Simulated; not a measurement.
Q: The mean radii <r> (bohr) of the occupied orbitals of an atom or ion are listed with their occupations. All-electron calculation, Dirac Kohn-Sham, exchange-only PBE, spin-unpolarised, spherical densities, finite nucleus; Fermi nuclear charge, rms radius of each element as measured or else 0.836 A^(1/3) + 0.57 fm. Program: a radial shooting solver on a logarithmic mesh with Libxc functionals.

| orbital | occ. | <r> |
|---|---|---|
| 1s1/2 | 2 | 0.01382 |
| 2s1/2 | 1 | 0.05521 |

Name the element and its charge. Open shells, if any, fill j = l - 1/2 first.

A: Z = 91, protactinium, charge +88: Pa88+ in [He] 2s1. The 1s radius gives Z: for a bare nucleus <r> = (2 gamma + 1)/(2Z) with gamma = sqrt(1 - (Z/c)^2), 0.01371 bohr for Z = 91, and screening makes it slightly larger (0.01382 here). The occupations add up to 3, and the charge is Z minus that.

Time and hardware: the calculation behind this took 0.03 s of wall time on one thread (processor not recorded).
